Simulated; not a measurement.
Reaction (redistribution): `C[Si](O)(S)BF` + `N[SiH3]` → `NBF` + `C[Si](O)([SiH3])S`

Gas-phase electronic energies from the program, PBE0-D4/def2-TZVP geometries. CCSD(T)/CBS adds triple-zeta CCSD(T) − MP2 to the extrapolated MP2 energy (def2 sets, frozen cores). This one scheme is used for every species. One conformer a species, not always the lowest.

```csv
species,CCSD(T)/CBS(def2) energy (Eh)
`C[Si](O)(S)BF`,-928.41373
`N[SiH3]`,-346.80422
`NBF`,-181.19761
`C[Si](O)([SiH3])S`,-1094.06672
```

**Question.** Work out ΔE.

**Answer.** ΔE = (-181.19761) + (-1094.06672) − (-928.41373) − (-346.80422) = -0.04638 Eh = -29.1 kcal/mol.

Largest T1 diagnostic among the species: 0.013.

In def2-TZVPP, CCSD(T) changes the Hartree–Fock value by −2.0 kcal/mol (the triples alone add −0.4 kcal/mol) and MP2 changes it by −2.0 kcal/mol.

Wall times of runs on species here: PBE0-D4/def2-TZVP relaxation (4 runs), 3 to 40 s each. They ran on 2 to 4 threads of AMD EPYC 7R13 or Arm Neoverse V2 (where recorded), plus one NVIDIA H100 GPU for one of the runs. Some shared hosts and GPUs; development build.
